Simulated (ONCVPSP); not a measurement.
Transferability test, ONCV potential for titanium

```json
{"Element": "Ti", "Generator": "ONCVPSP 4.0.1", "Type": "optimised norm-conserving Vanderbilt (ONCV)", "Functional": "LDA (Perdew-Zunger)", "Relativity": "scalar-relativistic", "Frozen core": "[Ne]", "Valence charge": "12", "Reference configuration": "3s2 3p6 3d2 4s1 4p1", "Partial waves": "3s+4s: rc 1.55 bohr, ncon 4, nbas 7, qcut 5.9 1/bohr, 2 projectors; 3p+4p: rc 1.85 bohr, ncon 4, nbas 9, qcut 8.4 1/bohr, 2 projectors; 3d: rc 2.00 bohr, ncon 4, nbas 9, qcut 6.4 1/bohr, 2 projectors, debl 0.5 Ha", "Local potential": "polynomial inside 1.40 bohr (lpopt 5, dvloc0 1 Ha)", "Core correction": "Teter function, fcfact 3.5, rcfact 1.35"}
```

Energies are relative to the spin-unpolarised reference configuration 3s2 3p6 3d2 4s1 4p1; without spin polarisation the order of configurations can differ from experiment. Not all tests gave a result: 1 of 4 tests not solved or not reliable.

| valence configuration | charge | ΔE all-electron (eV) | error AE − PS (meV) |
| --- | --- | --- | --- |
| 3s2 3p6 3d2 4s2 4p0 | 0 | -3.136 | +0.2 |
| 3s2 3p6 3d2 4s1 4p0 | +1 | 4.399 | -0.2 |
| 3s2 3p6 3d2 4s0 4p0 | +2 | 18.199 | -0.2 |

Time and hardware: the ONCVPSP run behind this took 5.3 s (wall time) on one thread (processor not recorded).
